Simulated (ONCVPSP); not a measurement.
# Pseudopotential generation for einsteinium: ONCV, PBE, fully relativistic.

The input file (ONCVPSP 4.0.1):

```
# ATOM AND REFERENCE CONFIGURATION
# atsym  z   nc   nv     iexc    psfile
  Es 99.00   13    5        4      upf
#
#   n    l    f
    1    0    2.00
    2    0    2.00
    2    1    6.00
    3    0    2.00
    3    1    6.00
    3    2   10.00
    4    0    2.00
    4    1    6.00
    4    2   10.00
    4    3   14.00
    5    0    2.00
    5    1    6.00
    5    2   10.00
    5    3   11.00
    6    0    2.00
    6    1    6.00
    6    2    0.50
    7    0    1.50
#
# PSEUDOPOTENTIAL AND OPTIMIZATION
# lmax
    3
#
#   l,   rc,      ep,       ncon, nbas, qcut
    0    2.05    0.00    4    7    4.60
    1    1.60    0.00    4    9    4.40
    2    3.95    0.00    4    9    3.30
    3    1.30    0.00    4    8   12.00
#
# LOCAL POTENTIAL
# lloc, lpopt,  rc(5),   dvloc0
    4    5    1.20    0.00
#
# VANDERBILT-KLEINMAN-BYLANDER PROJECTORs
# l, nproj, debl
    0    2    1.00
    1    2    1.40
    2    2    3.00
    3    2    4.00
#
# MODEL CORE CHARGE
# icmod, fcfact, rcfact
    3    2.50    1.75
#
# LOG DERIVATIVE ANALYSIS
# epsh1, epsh2, depsh
   -4.00    5.00    0.02
#
# OUTPUT GRID
# rlmax, drl
    6.00    0.01
#
# TEST CONFIGURATIONS
# ncnf
    4
# nvcnf
#   n    l    f
    5
    5    3   11.00
    6    0    2.00
    6    1    6.00
    6    2    0.00
    7    0    2.00
#
    5
    5    3   11.00
    6    0    2.00
    6    1    6.00
    6    2    0.00
    7    0    1.00
#
    5
    5    3   11.00
    6    0    2.00
    6    1    6.00
    6    2    0.00
    7    0    0.00
#
    5
    5    3    9.00
    6    0    2.00
    6    1    6.00
    6    2    0.00
    7    0    0.00
#
```

Command:

```bash
oncvpspr.x < Es.dat > Es.out
```

The program printed (shortened: citation, most of the input echo, consistency checks and plot data are left out):

```
ONCVPSP  (Optimized Norm-Conservinng Vanderbilt PSeudopotential)
relativistic version 4.0.1

#   n    l    f        energy (Ha)
    1    0    2.00    -5.1071264D+03
    2    0    2.00    -9.8130858D+02
    2    1    6.00    -7.4359249D+02    -9.4783513D+02
    3    0    2.00    -2.5330435D+02
    3    1    6.00    -1.9022808D+02    -2.3819981D+02
    3    2   10.00    -1.5798010D+02    -1.6725058D+02
    4    0    2.00    -6.7170168D+01
    4    1    6.00    -4.7278645D+01    -6.0241495D+01
    4    2   10.00    -3.4244336D+01    -3.6553943D+01
    4    3   14.00    -1.9476229D+01    -2.0113524D+01
    5    0    2.00    -1.5337959D+01
    5    1    6.00    -9.1858258D+00    -1.2510219D+01
    5    2   10.00    -4.6098173D+00    -5.1017941D+00
    5    3   11.00    -1.3218349D-01    -1.9755914D-01
    6    0    2.00    -2.1235521D+00
    6    1    6.00    -7.8882984D-01    -1.2932823D+00
    6    2    0.50    -2.1462053D-02    -3.4983920D-02
    7    0    1.50    -1.5002911D-01

Reference configufation results
  iterations    36
  all-electron total energy (Ha)   -3.40069904D+04

Begin loop to  construct optimized pseudo wave functions
and semi-local pseudopoentials for all angular momenta

Calculating optimized projector #   1

 for l=   0

    Fraction of norm inside rc  0.953977
    Optimizing pswf for qcut=   4.59 a_B^-1,  ecut=  10.54 Ha
    Residual kinetic energy error=  5.80D-04 Ha

    Energy error per electron        Cutoff
         Ha          eV             Ha
         0.01000     0.27211        6.53
         0.00100     0.02721        9.78
         0.00010     0.00272       26.30
         0.00001     0.00027       34.36

Calculating optimized projector #   2

 for l=   0

    Fraction of norm inside rc  0.055020
    Optimizing pswf for qcut=   4.59 a_B^-1,  ecut=  10.54 Ha
    Residual kinetic energy error=  3.97D-04 Ha

    Energy error per electron        Cutoff
         Ha          eV             Ha
         0.01000     0.27211        2.99
         0.00100     0.02721        9.17
         0.00010     0.00272       18.34
         0.00001     0.00027       36.27

   Wellstate for l =  1  n =  7 kap= -2
     eigenvalue =   0.6112
     asymptotic potential =   1.1112
     half-point radius =  3.5034

Calculating optimized projector #   1

 for l=   1

    Fraction of norm inside rc  0.465026
    Optimizing pswf for qcut=   4.41 a_B^-1,  ecut=   9.71 Ha
    Residual kinetic energy error=  1.17D-02 Ha

    Energy error per electron        Cutoff
         Ha          eV             Ha
         0.01000     0.27211       10.20
         0.00100     0.02721       70.12
         0.00010     0.00272      105.46
         0.00001     0.00027      134.30

Calculating optimized projector #   2

 for l=   1

    Fraction of norm inside rc  0.123239
    Optimizing pswf for qcut=   4.41 a_B^-1,  ecut=   9.71 Ha
    Residual kinetic energy error=  7.34D-03 Ha

    Energy error per electron        Cutoff
         Ha          eV             Ha
         0.01000     0.27211        8.73
         0.00100     0.02721       25.64
         0.00010     0.00272      121.69
         0.00001     0.00027      142.41

   Wellstate for l =  1  n =  7 kap=  1
     eigenvalue =   0.1067

Calculating optimized projector #   1

 for l=   1

    Fraction of norm inside rc  0.681972
    Optimizing pswf for qcut=   4.41 a_B^-1,  ecut=   9.71 Ha
    Residual kinetic energy error=  8.95D-03 Ha

    Energy error per electron        Cutoff
         Ha          eV             Ha
         0.01000     0.27211        7.76
         0.00100     0.02721       87.20
         0.00010     0.00272      108.10
         0.00001     0.00027      141.50

Calculating optimized projector #   2

 for l=   1

    Fraction of norm inside rc  0.107721
    Optimizing pswf for qcut=   4.41 a_B^-1,  ecut=   9.71 Ha
    Residual kinetic energy error=  4.46D-03 Ha

    Energy error per electron        Cutoff
         Ha          eV             Ha
         0.01000     0.27211        5.92
         0.00100     0.02721       21.36
         0.00010     0.00272       64.98
         0.00001     0.00027      130.79

   Wellstate for l =  2  n = 11 kap= -3
     eigenvalue =   2.9785
     asymptotic potential =   3.4785
     half-point radius =  7.1821

Calculating optimized projector #   1

 for l=   2

    Fraction of norm inside rc  0.511447
    Optimizing pswf for qcut=   3.30 a_B^-1,  ecut=   5.43 Ha
    Residual kinetic energy error=  8.13D-06 Ha

    Energy error per electron        Cutoff
         Ha          eV             Ha
         0.01000     0.27211        2.72
         0.00100     0.02721        3.75
         0.00010     0.00272        4.73
         0.00001     0.00027        5.83

Calculating optimized projector #   2

 for l=   2

    Fraction of norm inside rc  0.189168
    Optimizing pswf for qcut=   3.30 a_B^-1,  ecut=   5.43 Ha
    Residual kinetic energy error=  3.54D-03 Ha

    Energy error per electron        Cutoff
         Ha          eV             Ha
         0.01000     0.27211        5.29
         0.00100     0.02721        8.90
         0.00010     0.00272       23.68
         0.00001     0.00027       28.29

   Wellstate for l =  2  n = 11 kap=  2
     eigenvalue =   2.9650

Calculating optimized projector #   1

 for l=   2

    Fraction of norm inside rc  0.628812
    Optimizing pswf for qcut=   3.30 a_B^-1,  ecut=   5.43 Ha
    Residual kinetic energy error=  1.53D-05 Ha

    Energy error per electron        Cutoff
         Ha          eV             Ha
         0.01000     0.27211        3.06
         0.00100     0.02721        3.99
         0.00010     0.00272        5.01
         0.00001     0.00027        6.41

Calculating optimized projector #   2

 for l=   2

    Fraction of norm inside rc  0.194169
    Optimizing pswf for qcut=   3.30 a_B^-1,  ecut=   5.43 Ha
    Residual kinetic energy error=  5.87D-03 Ha

    Energy error per electron        Cutoff
         Ha          eV             Ha
         0.01000     0.27211        5.44
         0.00100     0.02721       12.18
         0.00010     0.00272       24.81
         0.00001     0.00027       30.30

   Wellstate for l =  3  n =  7 kap= -4
     eigenvalue =   3.8678
     asymptotic potential =   4.3678
     half-point radius =  2.8125

Calculating optimized projector #   1

 for l=   3

    Fraction of norm inside rc  0.675481
    Optimizing pswf for qcut=  11.99 a_B^-1,  ecut=  71.90 Ha
    Residual kinetic energy error=  3.15D-05 Ha

    Energy error per electron        Cutoff
         Ha          eV             Ha
         0.01000     0.27211       52.30
         0.00100     0.02721       61.24
         0.00010     0.00272       68.07
         0.00001     0.00027      118.78

Calculating optimized projector #   2

 for l=   3

    Fraction of norm inside rc  0.075313
    Optimizing pswf for qcut=  11.99 a_B^-1,  ecut=  71.90 Ha
    Residual kinetic energy error=  7.27D-05 Ha

    Energy error per electron        Cutoff
         Ha          eV             Ha
         0.01000     0.27211       51.99
         0.00100     0.02721       62.45
         0.00010     0.00272       70.71
         0.00001     0.00027      128.05

   Wellstate for l =  3  n =  7 kap=  3
     eigenvalue =   3.8024

Calculating optimized projector #   1

 for l=   3

    Fraction of norm inside rc  0.706208
    Optimizing pswf for qcut=  11.99 a_B^-1,  ecut=  71.90 Ha
    Residual kinetic energy error=  3.61D-05 Ha

    Energy error per electron        Cutoff
         Ha          eV             Ha
         0.01000     0.27211       53.01
         0.00100     0.02721       61.74
         0.00010     0.00272       68.58
         0.00001     0.00027      127.11

Calculating optimized projector #   2

 for l=   3

    Fraction of norm inside rc  0.076125
    Optimizing pswf for qcut=  11.99 a_B^-1,  ecut=  71.90 Ha
    Residual kinetic energy error=  8.55D-05 Ha

    Energy error per electron        Cutoff
         Ha          eV             Ha
         0.01000     0.27211       52.60
         0.00100     0.02721       62.96
         0.00010     0.00272       71.31
         0.00001     0.00027      133.52

Construct Vanderbilt / Kleinmman-Bylander projectors

B matrix Hermiticity error, ll=  0  kap= -1
   1   2    2.1882D-04

  Orthonormal projector coefficients  1.4218E+01  1.9265E+00

B matrix Hermiticity error, ll=  1  kap= -2
   1   2    1.9207D-04

  Orthonormal projector coefficients  1.3348E+01  3.8522E+00

B matrix Hermiticity error, ll=  1  kap=  1
   1   2    3.0040D-04

  Orthonormal projector coefficients  1.3126E+01  3.7474E+00

B matrix Hermiticity error, ll=  2  kap= -3
   1   2    8.8094D-05

  Orthonormal projector coefficients  4.8339E+00 -8.6514E-01

B matrix Hermiticity error, ll=  2  kap=  2
   1   2    1.0724D-04

  Orthonormal projector coefficients  5.2755E+00 -7.2689E-01

B matrix Hermiticity error, ll=  3  kap= -4
   1   2   -8.7738D-04

  Orthonormal projector coefficients -6.4507E+00 -1.9294E+00

B matrix Hermiticity error, ll=  3  kap=  3
   1   2   -9.1737D-04

  Orthonormal projector coefficients -6.7921E+00 -2.0556E+00

 Orthonormal scalar projector coefficients, l =  1
  1.2906E+01  3.6692E+00  4.9562E-01  2.0237E-02

 Orthonormal spin-orbit projector coefficients, l =  1
 -3.3120E+00  3.0755E+00  7.1493E-01 -2.6087E-01

 Orthonormal scalar projector coefficients, l =  2
  5.0034E+00 -7.9738E-01 -5.4741E-03  1.9643E-04

 Orthonormal spin-orbit projector coefficients, l =  2
 -3.0388E-01  4.8627E-02  2.7907E-02 -4.6236E-03

 Orthonormal scalar projector coefficients, l =  3
 -6.5970E+00 -1.9835E+00 -2.0848E-05 -1.1162E-06

 Orthonormal spin-orbit projector coefficients, l =  3
  9.8567E-02  3.5457E-02 -4.2358E-04 -2.2855E-05

Model core correction analysis
  based on d2Exc/dn_idn_j

d2excae - all-electron derivatives

   -1.266271D-02   -1.154462D-02   -8.412129D-03   -1.934524D-03
   -1.540461D-03
   -1.154457D-02   -1.687398D-02   -1.286624D-02   -1.908029D-03
   -9.336053D-04
   -8.412086D-03   -1.286625D-02   -1.383633D-02   -4.406226D-03
   -2.650064D-03
   -1.934441D-03   -1.908006D-03   -4.406085D-03   -1.405319D-02
   -1.637359D-02
   -1.540268D-03   -9.335094D-04   -2.649515D-03   -1.637369D-02
   -2.214518D-02

d2excps - pseudofunction derivatives with no core correction

   -2.576983D-02   -2.203002D-02   -1.410921D-02   -2.474193D-03
   -2.404129D-03
   -2.202978D-02   -2.441241D-02   -1.685278D-02   -2.272432D-03
   -1.521050D-03
   -1.410912D-02   -1.685258D-02   -1.930578D-02   -5.817432D-03
   -3.415598D-03
   -2.474025D-03   -2.272334D-03   -5.817188D-03   -1.763816D-02
   -1.993164D-02
   -2.403706D-03   -1.520321D-03   -3.414345D-03   -1.993172D-02
   -2.639075D-02

rms 2nd derivative error    5.057658E-03

rmatch, rhocmatch    0.9321   17.7818

Teter function model core charge with specified parameters

d2excps - pseudofunction derivatives with core correction

   -1.688096D-02   -1.466943D-02   -1.044537D-02   -2.271305D-03
   -1.987282D-03
   -1.466943D-02   -1.529287D-02   -1.252879D-02   -2.023316D-03
   -1.049495D-03
   -1.044530D-02   -1.252871D-02   -1.560781D-02   -5.412902D-03
   -3.272404D-03
   -2.271150D-03   -2.023228D-03   -5.412633D-03   -1.744300D-02
   -1.981806D-02
   -1.986851D-03   -1.049218D-03   -3.271155D-03   -1.981816D-02
   -2.625124D-02

rms 2nd derivative error    2.068967E-03

Pseudoatom total energy -145.033398

Diagnostic tests using Vanderbilt-Kleinman-Bylander pseudopotentials
  relativistic with J = L +/- 1/2 projectors

   l  kap   rcore       rmatch      e in        delta e    norm test   slope test

   0  -1   2.0529349   2.1152665  -2.1235521   0.0000038   1.0002705   1.0002626
   0  -1   2.0529349   2.1152665  -0.1500291   0.0000019   1.0000300   1.0000239

   1  -2   1.6064158   1.6551901  -0.7888298  -0.0000132   1.0000974   1.0001413
   1   1   1.6064158   1.6551901  -1.2932823  -0.0000035   1.0001508   1.0001546
   1  -2   1.6064158   1.6551901   0.6111702  -0.0000022   1.0004054   1.0004054
   1   1   1.6064158   1.6551901   0.4556558  -0.0000010   1.0004514   1.0004514

   2  -3   3.9641772   4.0845382  -0.0214621  -0.0000001   0.9999567   0.9999597
   2   2   3.9641772   4.0845382  -0.0349839   0.0000001   0.9999507   0.9999457
   2  -3   3.9641772   4.0845382   2.9785379   0.0000267   1.0001616   1.0001616
   2   2   3.9641772   4.0845382   2.9613832   0.0000235   1.0002059   1.0002059

   3  -4   1.3029527   1.3425132  -0.1321835  -0.0000207   1.0002231   1.0002531
   3   3   1.3029527   1.3425132  -0.1975591   0.0000340   1.0002624   1.0001661
   3  -4   1.3029527   1.3425132   3.8678165   0.0001211   1.0006375   1.0006375
   3   3   1.3029527   1.3425132   3.8514908   0.0001614   1.0006204   1.0006204

Diagnostic tests using Vanderbilt-Kleinman-Bylander pseudopotentials
  relativistic with scalar and spin-orbit non-local projectors

   l  kap   rcore       rmatch      e in        delta e    norm test   slope test

   0  -1   2.0529349   2.1152665  -2.1235521   0.0000038   1.0002705   1.0002626
   0  -1   2.0529349   2.1152665  -0.1500291   0.0000019   1.0000300   1.0000239

   1  -2   1.6064158   1.6551901  -0.7888298  -0.0000132   1.0000974   1.0001413
   1   1   1.6064158   1.6551901  -1.2932823  -0.0000035   1.0001508   1.0001546
   1  -2   1.6064158   1.6551901   0.6111702  -0.0000022   1.0004054   1.0004054
   1   1   1.6064158   1.6551901   0.4556558  -0.0000010   1.0004514   1.0004514

   2  -3   3.9641772   4.0845382  -0.0214621  -0.0000553   0.9997634   0.9974868
   2   2   3.9641772   4.0845382  -0.0349839  -0.0000666   0.9999118   0.9984912
   2  -3   3.9641772   4.0845382   2.9785379   0.0000267   1.0001613   1.0001613
   2   2   3.9641772   4.0845382   2.9613832   0.0000235   1.0002060   1.0002060

   3  -4   1.3029527   1.3425132  -0.1321835  -0.0000157   1.0002237   1.0002599
   3   3   1.3029527   1.3425132  -0.1975591   0.0000277   1.0002620   1.0001591
   3  -4   1.3029527   1.3425132   3.8678165   0.0001214   1.0006377   1.0006377
   3   3   1.3029527   1.3425132   3.8514908   0.0001616   1.0006201   1.0006201

Ghost test for J = L + 1/2

 Testing for bound ghosts
   n   l    E NL Schr. Eq   E Basis Diag.   E Cutoff

       0                       -3.206127     45.25  WARNING - GHOST(-)
   1   0       -2.123548       -2.123543     45.25
   2   0       -0.150027       -0.113216     45.25

   2   1       -0.788843       -0.787297    153.13

   3   2       -0.021462       -0.019451     28.18

   4   3       -0.132204       -0.126448    229.00

 Testing for highly-localized positive-energy ghosts
       l    <radius>/rc     E Basis Diag.   E Cutoff

       1        0.321180        2.201563    153.13  WARNING - GHOST(+)

       2        0.254046        1.473981     28.18  WARNING - GHOST(+)

Ghost test for J = L - 1/2

 Testing for bound ghosts
   n   l    E NL Schr. Eq   E Basis Diag.   E Cutoff

       0                       -3.206127     45.25  WARNING - GHOST(-)
   1   0       -2.123548       -2.123543     45.25
   2   0       -0.150027       -0.113216     45.25

   2   1       -1.293286       -1.293134    153.13

   3   2       -0.034984       -0.034044     28.18

   4   3       -0.197525       -0.193429    229.00

 Testing for highly-localized positive-energy ghosts
       l    <radius>/rc     E Basis Diag.   E Cutoff

       1        0.463788        4.641226    153.13  WARNING - GHOST(+)

       2        0.324462        2.131210     28.18  WARNING - GHOST(+)

Test configuration 0

   n   l kap    f        eae           eps        diff
   1   0  -1  2.0000-5107.12635787
   2   0  -1  2.0000 -981.30858397
   2   1  -2  4.0000 -743.59249234
   2   1   1  2.0000 -947.83512873
   3   0  -1  2.0000 -253.30434561
   3   1  -2  4.0000 -190.22808409
   3   1   1  2.0000 -238.19980738
   3   2  -3  6.0000 -157.98010251
   3   2   2  4.0000 -167.25057798
   4   0  -1  2.0000  -67.17016795
   4   1  -2  4.0000  -47.27864531
   4   1   1  2.0000  -60.24149496
   4   2  -3  6.0000  -34.24433586
   4   2   2  4.0000  -36.55394254
   4   3  -4  8.0000  -19.47622860
   4   3   3  6.0000  -20.11352435
   5   0  -1  2.0000  -15.33795890
   5   1  -2  4.0000   -9.18582583
   5   1   1  2.0000  -12.51021914
   5   2  -3  6.0000   -4.60981726
   5   2   2  4.0000   -5.10179411
   5   3  -4  6.2857   -0.13218349   -0.13220419   -2.07E-05
   5   3   3  4.7143   -0.19755914   -0.19752518    3.40E-05
   6   0  -1  2.0000   -2.12355213   -2.12354829    3.85E-06
   6   1  -2  4.0000   -0.78882984   -0.78884307   -1.32E-05
   6   1   1  2.0000   -1.29328228   -1.29328582   -3.54E-06
   6   2  -3  0.3000   -0.02146205   -0.02146215   -9.20E-08
   6   2   2  0.2000   -0.03498392   -0.03498378    1.35E-07
   7   0  -1  1.5000   -0.15002911   -0.15002718    1.93E-06

    Total energies and differences
      AE_ref= -3.40069904E+04  AE_tst= -3.40069904E+04  dif=  0.00E+00
      PS_ref= -1.45033398E+02  PS_tst= -1.45033398E+02  dif= -1.05E-12
      PSP excitation error=  1.05E-12

Test configuration 1

   n   l kap    f        eae           eps        diff
   1   0  -1  2.0000-5107.12543904
   2   0  -1  2.0000 -981.30847533
   2   1  -2  4.0000 -743.59241685
   2   1   1  2.0000 -947.83494478
   3   0  -1  2.0000 -253.30415450
   3   1  -2  4.0000 -190.22789142
   3   1   1  2.0000 -238.19961936
   3   2  -3  6.0000 -157.97996153
   3   2   2  4.0000 -167.25044578
   4   0  -1  2.0000  -67.16999397
   4   1  -2  4.0000  -47.27849693
   4   1   1  2.0000  -60.24132121
   4   2  -3  6.0000  -34.24420331
   4   2   2  4.0000  -36.55380347
   4   3  -4  8.0000  -19.47607386
   4   3   3  6.0000  -20.11336706
   5   0  -1  2.0000  -15.33796177
   5   1  -2  4.0000   -9.18597207
   5   1   1  2.0000  -12.51024715
   5   2  -3  6.0000   -4.61021805
   5   2   2  4.0000   -5.10212414
   5   3  -4  6.2857   -0.13288669   -0.13153702    1.35E-03
   5   3   3  4.7143   -0.19828692   -0.19680717    1.48E-03
   6   0  -1  2.0000   -2.12489498   -2.12332136    1.57E-03
   6   1  -2  4.0000   -0.78918113   -0.78874931    4.32E-04
   6   1   1  2.0000   -1.29435060   -1.29350111    8.49E-04
   6   2  -3  0.0000   -0.01903715   -0.01903715    0.00E+00
   6   2   2  0.0000   -0.03303536   -0.03303536    0.00E+00
   7   0  -1  2.0000   -0.14799850   -0.14792471    7.38E-05

    Total energies and differences
      AE_ref= -3.40069904E+04  AE_tst= -3.40070520E+04  dif= -6.16E-02
      PS_ref= -1.45033398E+02  PS_tst= -1.45095028E+02  dif= -6.16E-02
      PSP excitation error=  1.84E-05

Test configuration 2

psatom_r: WARNING lschvkbb convergence error n,l,kap,iter=   3   2  -3

ea(ii),et,emin,emax -2.347931E-02 -2.582724E-02 -2.582724E-02 -2.582724E-02

psatom_r: WARNING lschvkbb convergence error n,l,kap,iter=   4   3  -4

ea(ii),et,emin,emax -1.384564E-01 -1.246108E-01 -1.246108E-01 -1.246108E-01

psatom_r: WARNING lschvkbb convergence error n,l,kap,iter=   3   2  -3

ea(ii),et,emin,emax -2.347931E-02 -2.113138E-02 -2.113138E-02 -2.113138E-02

psatom_r: WARNING lschvkbb convergence error n,l,kap,iter=   2   0  -1

ea(ii),et,emin,emax -1.548931E-01 -1.394038E-01 -1.394038E-01 -1.394038E-01
run_config_r: WARNING for fully non-local PS atom,
 WARNING no output for configuration 3

Test configuration 3

psatom_r: WARNING lschvkbb convergence error n,l,kap,iter=   3   2  -3

ea(ii),et,emin,emax -2.146215E-02 -2.360836E-02 -2.360836E-02 -2.360836E-02

psatom_r: WARNING lschvkbb convergence error n,l,kap,iter=   4   3  -4

ea(ii),et,emin,emax -1.381378E-01 -1.243240E-01 -1.243240E-01 -1.243240E-01

psatom_r: WARNING lschvkbb convergence error n,l,kap,iter=   3   2  -3

ea(ii),et,emin,emax -2.146215E-02 -1.931593E-02 -1.931593E-02 -1.931593E-02

psatom_r: WARNING lschvkbb convergence error n,l,kap,iter=   2   0  -1

ea(ii),et,emin,emax -1.542563E-01 -1.388307E-01 -1.388307E-01 -1.388307E-01
run_config_r: WARNING for fully non-local PS atom,
 WARNING no output for configuration 4

Test configuration 4

psatom_r: WARNING lschvkbb convergence error n,l,kap,iter=   4   3  -4

ea(ii),et,emin,emax -1.322042E-01 -1.454246E-01 -1.454246E-01 -1.454246E-01

psatom_r: WARNING lschvkbb convergence error n,l,kap,iter=   3   2  -3

ea(ii),et,emin,emax -2.146215E-02 -2.360836E-02 -2.360836E-02 -2.360836E-02

psatom_r: WARNING lschvkbb convergence error n,l,kap,iter=   4   3  -4

ea(ii),et,emin,emax -1.322042E-01 -1.189838E-01 -1.189838E-01 -1.189838E-01

psatom_r: WARNING lschvkbb convergence error n,l,kap,iter=   1   0  -1

ea(ii),et,emin,emax -2.144372E+00 -2.358809E+00 -2.358809E+00 -2.358809E+00

psatom_r: WARNING lschvkbb convergence error n,l,kap,iter=   2   1  -2

ea(ii),et,emin,emax -8.063048E-01 -8.869353E-01 -8.869353E-01 -8.869353E-01

psatom_r: WARNING lschvkbb convergence error n,l,kap,iter=   3   2  -3

ea(ii),et,emin,emax -2.146215E-02 -2.360836E-02 -2.360836E-02 -2.360836E-02

psatom_r: WARNING lschvkbb convergence error n,l,kap,iter=   2   0  -1

ea(ii),et,emin,emax -1.602167E-01 -1.762384E-01 -1.762384E-01 -1.762384E-01
run_config_r: WARNING for fully non-local PS atom,
 WARNING no output for configuration 5
```

Note: ghosts flagged at negative energy: s at -87.2 eV; GHOST(+) flagged for d5/2 at 40.1 eV, d3/2 at 58.0 eV, p3/2 at 59.9 eV, p1/2 at 126.3 eV. A true bound ghost makes a file unfit for plane-wave use.

The run took about 12 s on one core of a shared server CPU.
